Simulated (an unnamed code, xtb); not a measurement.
One start relaxed at several levels (xtb for GFN2-xTB, else the unnamed code in def2-TZVP; correlated levels with the program's default frozen cores; the unnamed code runs restricted): C2H5O2 (charge +1), drawn as [CH2+]C(O)O.

```xyz
9

O      1.1933    -0.9327    -0.2521
O     -0.9790    -0.9235     0.4661
C     -0.1631     0.9145    -0.7995
C      0.1524    -0.1283     0.2266
H      1.4584    -1.5236     0.5003
H     -1.5869    -0.3893     1.0418
H      0.5996     1.6246    -1.1021
H     -1.1507     0.9762    -1.2460
H      0.4760     0.3820     1.1649
```
Charge +1, spin multiplicity 1.

MP2 started from a stationary point reached with PBE-D3(BJ)/def2-TZVP. Bonds are judged by distance (1.2 times the sum of covalent radii, 1.32 for bridging hydrogen, 1.5 where pieces are held stiffly; atoms across a flat four-ring of two O, N, S or halogen bridges, and doubly bridged s-block atoms, are not joined).

```json
[
 {"level": "GFN2-xTB", "first stationary point": "minimum", "lowering from it (kcal/mol)": "0.0", "final structure": "[H]/[O+]=C(\\C)O", "point group": "C1", "C–C bonds (Å)": "1.466", "C–O bonds (Å)": "1.266 to 1.285", "C–H bonds (Å)": "1.088 to 1.094", "lowest mode (cm⁻¹)": "44", "rough cost (core-s, shared machine)": "-"},
 {"level": "PBE-D3(BJ)", "first stationary point": "minimum", "lowering from it (kcal/mol)": "0.0", "final structure": "[H]/[O+]=C(\\C)O", "point group": "C1", "C–C bonds (Å)": "1.472", "C–O bonds (Å)": "1.286 to 1.296", "C–H bonds (Å)": "1.095 to 1.105", "lowest mode (cm⁻¹)": "37", "rough cost (core-s, shared machine)": "100"},
 {"level": "MP2", "first stationary point": "minimum", "lowering from it (kcal/mol)": "0.0", "final structure": "[H]/[O+]=C(\\C)O", "point group": "C1", "C–C bonds (Å)": "1.472", "C–O bonds (Å)": "1.274 to 1.285", "C–H bonds (Å)": "1.087 to 1.095", "lowest mode (cm⁻¹)": "48", "rough cost (core-s, shared machine)": "400 (from a pre-relaxed start)"}
]
```
